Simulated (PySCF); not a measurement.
Computed spin Hamiltonian

C7H11S (doublet state).
SMILES with atom numbers: `[CH3:1][S:2][CH2:3][C:4]12[CH2:5][C:6]([CH2:7]1)[CH2:8]2` (hydrogens: H9, H10, H11 on C1; H12, H13 on C3; H14, H15 on C5; H16, H17 on C7; H18, H19 on C8)

Cartesian coordinates in Å at the GFN2-xTB level; atoms count from 1:
```xyz
19
C7H11S angstrom
C      2.748   -0.033   -0.619
S      1.952    0.786    0.792
C      0.539   -0.335    1.045
C     -0.653   -0.013    0.169
C     -0.697    0.021   -1.365
C     -2.096    0.325   -0.808
C     -1.957   -0.836    0.183
C     -1.476    1.283    0.221
H      2.060   -0.076   -1.457
H      3.614    0.566   -0.878
H      3.062   -1.031   -0.326
H      0.257   -0.225    2.093
H      0.883   -1.355    0.866
H     -0.564   -0.924   -1.886
H     -0.180    0.839   -1.857
H     -2.554   -0.794    1.089
H     -1.909   -1.840   -0.228
H     -0.999    2.181   -0.156
H     -2.039    1.471    1.129
```

The hyperfine couplings belong to this conformer and change with its torsions.

Level of theory: PySCF 2.14.0, UKS B3LYP, pcH-1 on C H S, non-relativistic, mean-field spin-orbit, GIAO. Geometry: GFN2-xTB, one conformer, isolated molecule. A GFN2-xTB geometry isn't a minimum of the functional, and hyperfine couplings can be far from their values at a DFT geometry. The SCF solution wasn't tested for stability.

* g1, g2, g3: 2.00214, 2.00278, 2.00340
* g_iso: 2.00277
* Form of g: rhombic: the two nearest values differ by 49 % of g3 − g1
* ⟨S²⟩: 0.7524 (exact 0.7500)
* α and β electrons: 35, 34
* HOMO–LUMO gap, α and β orbitals: 6.03, 4.49 eV
* Total energy: -671.42714 Eh
* Basis functions: 320

Isotropic coupling and dipolar principal values T1 to T3, in MHz; ρ(0) is the spin density at the nucleus:

```tsv
atom	isotope	a_iso	of which spin–orbit	T1	T2	T3	Mulliken spin population	ρ(0) (bohr⁻³)
C1	13C	0.0	0.0	-0.3	-0.1	0.4	0.00	0.0000
S2	33S	-0.6	0.0	-1.5	-0.7	2.2	0.01	-0.0018
C3	13C	109.7	0.0	-7.5	-7.4	14.9	0.07	0.0975
C4	13C	75.1	0.0	-2.6	-2.6	5.2	0.02	0.0668
C5	13C	10.0	0.0	-9.1	-6.3	15.3	0.04	0.0089
C6	13C	334.3	-0.1	-63.9	-63.8	127.7	0.79	0.2974
C7	13C	8.8	0.0	-9.9	-6.9	16.8	0.04	0.0078
C8	13C	10.6	0.0	-9.3	-6.4	15.7	0.04	0.0094
H9	1H	1.3	0.0	-1.3	-0.8	2.1	0.00	0.0003
H10	1H	0.8	0.0	-0.5	-0.4	0.9	0.00	0.0002
H11	1H	-0.2	0.0	-0.6	-0.5	1.2	0.00	0.0000
H12	1H	-4.6	0.0	-4.1	-1.8	5.9	0.00	-0.0010
H13	1H	-3.1	0.0	-4.0	-1.8	5.8	0.00	-0.0007
H14	1H	-2.5	0.0	-5.9	-3.5	9.4	0.00	-0.0006
H15	1H	-2.2	0.0	-6.0	-3.6	9.6	0.00	-0.0005
H16	1H	-2.5	0.0	-6.2	-3.5	9.7	0.00	-0.0006
H17	1H	-2.7	0.0	-6.2	-3.5	9.7	0.00	-0.0006
H18	1H	-2.5	0.0	-6.0	-3.6	9.6	0.00	-0.0006
H19	1H	-2.5	0.0	-6.0	-3.5	9.5	0.00	-0.0006
```

The Mulliken spin populations are largest on C6 (+0.79) and C3 (+0.07). No atom but C6 exceeds +0.15. The angles at C6 add up to 270.2°, so it is pyramidal.

Under fast tumbling the dipolar parts average out, and these isotropic splittings remain: 2 × 1H (H12/H13, I = 1/2, 3 lines) with 0.14 mT and 6 × 1H (H14 (×6), I = 1/2, 7 lines) with 0.09 mT.

Means are taken over nuclei equivalent by connectivity, which assumes that they swap fast.

The 13C coupling of C6 (334.3 MHz) shows only in satellite lines or after enrichment, since that isotope makes up about 1.07 % of natural carbon.

The PySCF run behind this (19 atoms in its input) took 1.7 min on one thread of Arm Neoverse V2, with a peak memory of 1 GiB. The host was shared with other jobs.
